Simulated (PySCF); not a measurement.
H4O4P (SMILES O=P(O)(O)[OH2+]), charge +1, singlet, geometry from GFN2-xTB, atoms displaced at random by about 0.03 Å a coordinate.

Here is a job for PySCF.
```python
from pyscf import gto, scf, dft

mol = gto.M(
    atom='''
O     0.329624    1.419958   -0.641960
P    -0.161718    0.212903   -0.051680
O    -0.407942    0.124272    1.441461
O    -1.181747   -0.705312   -0.694763
O     1.288124   -0.985431   -0.073844
H    -0.378661    0.982936    1.947538
H    -1.326200   -0.546296   -1.601116
H     2.154894   -0.615265   -0.152207
H     1.266758   -1.764333    0.510477
''',
    basis='6-31g',
    charge=1,
    spin=0,
    verbose=4,
)

mf = dft.RKS(mol)
mf.xc = 'tpss'
mf.kernel()
g = mf.nuc_grad_method()
grad = g.kernel()
```

Question: What does this run give for the number of basis functions, HOMO energy, Mulliken (on the basis functions themselves) charges in atom order, nuclear repulsion energy?

Answer: 
The number of basis functions is 57. The HOMO energy is -13.53 eV and the Mulliken (on the basis functions themselves) charges in atom order is O1 -0.45, P2 1.36, O3 -0.62, O4 -0.57, O5 -0.68, H6 0.50, H7 0.48, H8 0.49, H9 0.50. The nuclear repulsion energy is 290.8191 Eh.
